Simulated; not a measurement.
Np, configuration [Rn] 5f4 6d1 7s2.

Calculated with a radial shooting solver on a logarithmic mesh with Libxc functionals: Dirac Kohn-Sham, LDA (Slater exchange, VWN5 correlation), spin-unpolarised, spherical densities, finite nucleus; open shells fill j = l - 1/2 first; Fermi nuclear charge, rms radius 5.7436 fm.

Energy parts (hartree):
| part | energy |
|---|---|
| total | -28845.7786 |
| kinetic | 35467.4371 |
| electron-nucleus | -74587.7918 |
| Hartree | 10748.2467 |
| exchange-correlation | -473.6705 |

Orbitals (lengths in bohr, moments of r in powers of bohr; <r^-3> diverges for s and p1/2):
| orbital | occ. | eigenvalue (hartree) | <r^-3> |
|---|---|---|---|
| 1s1/2 | 2 | -4360.223 | - |
| 2s1/2 | 2 | -817.8185 | - |
| 2p1/2 | 2 | -789.9992 | - |
| 2p3/2 | 4 | -641.7371 | 36730 |
| 3s1/2 | 2 | -207.1830 | - |
| 3p1/2 | 2 | -194.2898 | - |
| 3p3/2 | 4 | -160.0390 | 9149 |
| 3d3/2 | 4 | -139.2761 | 1631 |
| 3d5/2 | 6 | -132.3601 | 1247 |
| 4s1/2 | 2 | -53.10623 | - |
| 4p1/2 | 2 | -47.23832 | - |
| 4p3/2 | 4 | -38.25006 | 2427 |
| 4d3/2 | 4 | -28.81219 | 407.1 |
| 4d5/2 | 6 | -27.16345 | 302.7 |
| 4f5/2 | 6 | -14.74101 | 75.23 |
| 4f7/2 | 8 | -14.30722 | 70.30 |
| 5s1/2 | 2 | -11.88134 | - |
| 5p1/2 | 2 | -9.57159 | - |
| 5p3/2 | 4 | -7.40211 | 583.4 |
| 5d3/2 | 4 | -4.00025 | 81.10 |
| 5d5/2 | 6 | -3.67781 | 59.39 |
| 5f5/2 | 4 | -0.16372 | 6.469 |
| 5f7/2 | 0 | -0.12864 | 5.825 |
| 6s1/2 | 2 | -1.81714 | - |
| 6p1/2 | 2 | -1.14427 | - |
| 6p3/2 | 4 | -0.79083 | 90.27 |
| 6d3/2 | 1 | -0.09671 | 4.987 |
| 6d5/2 | 0 | -0.07799 | 3.302 |
| 7s1/2 | 2 | -0.16154 | - |

The highest occupied level is 6d3/2 at -2.632 eV. The configuration is held as typed, so some empty levels lie below it. Summed over all electrons, <r^2> = 101.8 bohr^2, which gives a Langevin (diamagnetic) susceptibility term of -80.6 x 10^-6 cm^3/mol. The electron density at the nucleus is 6.725e+06 e/bohr^3. For comparison, the ionisation energy in NIST's Atomic Spectra Database is 6.266 eV (measured). In exact Kohn-Sham theory the highest level is minus the ionisation energy, but local and semilocal functionals leave it too shallow, through self-interaction and a potential that decays too fast; potentials with the right tail come closer. The density falls to 0.001 e/bohr^3 at r = 5.31 bohr.

Beside tabulated values, note that spin-unpolarised runs miss the spin-polarisation part of the exchange energy of open shells.

The calculation behind this took 0.27 s (wall time) on one thread (processor not recorded).
